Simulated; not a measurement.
Reactions of `[OH][InH2]`.

Program: an electronic-structure code. Geometries: PBE0-D4/def2-TZVP. ΔE: electronic, gas phase. CBS: MP2 limit from def2 TZ/QZ plus the TZ coupled-cluster correction, frozen cores. This one scheme is used for every species, atoms too. DFT in def2-TZVPP. No spin–orbit coupling; open shells (•) take unrestricted orbitals. Spin–orbit coupling would lower the free atoms: a little for Cl, F, O; strongly for In. def2 core potentials past Kr. For In, Se outer-core shells are correlated without core-valence functions, so the limit isn't a true one: a few kJ/mol of doubt a bond, and 10 to 20 or more in all where bonds break to atoms. Scalar relativity is left out up to krypton. Each species was taken in one conformer, which may not be the lowest. Close contacts that the SMILES don't draw, and that count in the energies: In···O 2.48 Å in `OC[CH2][InH2]`.

| reaction | CCSD(T)/CBS(def2) (kJ/mol) |
| --- | --- |
| `[OH][InH2]` → H• + `[OH][InH]`• | 313 |
| `[OH][InH2]` + `CNC` → `C[N](C)[InH2]` + H₂O | 13 |
| `[OH][InH2]` + `C=N` → `C=[N][InH2]` + H₂O | 44 |
| `[OH][InH2]` + `[SiH3]`• → `[OH][InH]`• + SiH₄ | -94 |
| `[OH][InH2]` + Cl• → `[OH][InH]`• + HCl | -138 |
| `[OH][InH2]` + F• → `[OH][InH]`• + H–F | ? |
| `[OH][InH2]` + `C#N` → `N#[C][InH2]` + H₂O | ? |
| `[OH][InH2]` → 3 H• + In• + O• | 1282 |
| `[OH][InH2]` + H₂Se → `[SeH][InH2]` + H₂O | -84 |
| `[OH][InH2]` + `CCO` → `OC[CH2][InH2]` + H₂O | ? |

**Question.** Fill in the missing values. (Estimate.)

**Answer.** Computed: `[OH][InH2]` + F• → `[OH][InH]`• + H–F: -283.3 kJ/mol; `[OH][InH2]` + `C#N` → `N#[C][InH2]` + H₂O: -9.3 kJ/mol; `[OH][InH2]` + `CCO` → `OC[CH2][InH2]` + H₂O: +37.6 kJ/mol.

Largest T1 diagnostic: 0.021, for `[OH][InH]`•.

Wall-clock times of runs on species here (2 to 12 atoms): PBE0-D4/def2-TZVPP single point (17 runs), 0.15 to 2.7 s each; PBE0-D4/def2-TZVP relaxation (17 runs), 0.65 to 39 s each; CCSD(T)/def2-TZVPP single point (17 runs), 0.25 s to 2.9 min each; PBE0-D4/def2-TZVP vibrational analysis (17 runs), 0.8 s to 2.3 min each. They ran on 2 to 4 threads of various AMD EPYC and Arm Neoverse processors (where recorded). Some hosts were shared, so the times are rough. The program was a development build.
